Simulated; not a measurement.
# Ligand exchange: Si(CH3)4 + Sn(CH3)3Cl → Si(CH3)3Cl + Sn(CH3)4

Species: Si(CH3)4 (tetramethylsilane), singlet; Sn(CH3)3Cl (trimethyltin chloride), singlet; Si(CH3)3Cl, singlet; Sn(CH3)4, singlet. The partners trade CH3 for Cl: Si–CH3 and Sn–Cl bonds give way to Si–Cl and Sn–CH3.

Shapes, held fixed at every level: PBE0-D4/def2-TZVP. Programs: an electronic-structure code. Electronic energies: no zero-point or thermal term.

Problem. Estimate ΔE of this reaction.

Solution. The highest level, CCSD(T)/def2-TZVPP, gives ΔE = +12.7 kJ/mol; the levels span +12.7 to +26.3. The column of differences is taken from that level and isn't an error. No measured value is set beside it here. For atoms past krypton def2 sets carry core potentials with scalar relativity. Outer-core shells of Sn are correlated in most correlated rows, in sets that cover them unevenly. CCSD(T)/def2-TZVPP lies outside the range of all other levels here, so it shouldn't be taken on trust.

```tsv
level	kind	ΔE (kJ/mol)	less CCSD(T)/def2-TZVPP
HF/def2-TZVPP	Hartree–Fock	+26.3	+13.6
PBE-D4/def2-TZVPP	GGA	+18.3	+5.6
BHLYP-D4/def2-TZVPP	global hybrid	+21.9	+9.2
PBE0-D4/def2-TZVPP	global hybrid	+18.7	+6.0
r2SCAN0-D4/def2-TZVPP	global hybrid	+19.7	+7.0
CCSD/def2-SVP	coupled cluster or CI	+21.3	+8.6
CCSD(T)/def2-TZVPP	coupled cluster or CI	+12.7	0.0
```

Time and hardware: 26 timed runs behind this (inputs of 14 to 17 atoms) needed 2.1 s to 16 min of wall time each (median 8 s), on 2 to 4 threads of AMD EPYC 7R13 or Arm Neoverse V1, plus one NVIDIA H100 GPU for 19 of the runs. The hosts and some GPUs were shared, and the program was a development build.
